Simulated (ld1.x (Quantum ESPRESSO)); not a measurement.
**N: excitation energies, all-electron against ultrasoft**

ld1.x (Quantum ESPRESSO) 7.5 input, shortened:

```
&input
   title='N', zed=7., rel=1, dft='PBE', iswitch=3,
   config='[He] 2s2 2p3 3d-2'
 /
 &inputp
   pseudotype=3, tm=.true., lloc=-2, rcloc=1.15,
   nlcc=.false.
 /
5
2S  1  0   2.00   0.00  0.75  1.05  0.0
2S  1  0   0.00  -0.60  0.75  1.05  0.0
2P  2  1   3.00   0.00  1.55  1.85  0.0
2P  2  1   0.00  -0.20  1.55  1.85  0.0
3D  3  2  -2.00  -0.20  1.45  1.80  0.0
 &test
   configts(1)='2s2 2p3'
 /
```

Energies are relative to the spin-unpolarised reference configuration 2s2 2p3; without spin polarisation the order of configurations can differ from experiment.

```tsv
valence configuration	charge	ΔE all-electron (eV)	error AE − PS (meV)
2s2 2p2	+1	13.591	+17
2s2 2p1	+2	42.445	+153
2s2 2p0	+3	89.528	+693
2s2 2p3.3	-0.3	-1.619	+0.4
2s0 2p5	0	23.041	+29
2s1 2p3	+1	25.372	-12
2s1 2p4	0	11.508	+8.7
```

Levels in the configuration 2s2 2p3.3:

```json
{"level": "2s", "all-electron (eV)": "-15.124", "pseudo (eV)": "-15.122"}
{"level": "2p", "all-electron (eV)": "-3.772", "pseudo (eV)": "-3.774"}
```

The run behind this took 0.79 s of wall time on one thread (processor not recorded).
